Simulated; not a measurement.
The numbers below are computed, except where a source is named.
Po0.5+, configuration [Hg] 6p(up 3, down 0.5) (fractional occupations, a model configuration). Level of theory: scalar-relativistic Kohn-Sham, LDA (Slater exchange, Perdew-Wang correlation), spin-polarised, spherical densities, finite nucleus; Fermi nuclear charge, rms radius 5.5628 fm (a radial shooting solver on a logarithmic mesh with Libxc functionals).

X-ray form factor f0, the Fourier transform of the density (f0(0) = 83.5):

sin(theta)/lambda (1/angstrom)  f0 (electrons)
0.05                                    82.289
0.1                                     79.155
0.15                                    75.102
0.2                                     70.896
0.25                                    66.867
0.3                                     63.090
0.4                                     56.256
0.5                                     50.340
0.6                                     45.305
0.8                                     37.375
1                                       31.283
1.25                                    25.265
1.5                                     20.787
2                                       15.634

Cost: the run behind this took 0.3 s of wall time on one thread (processor not recorded).
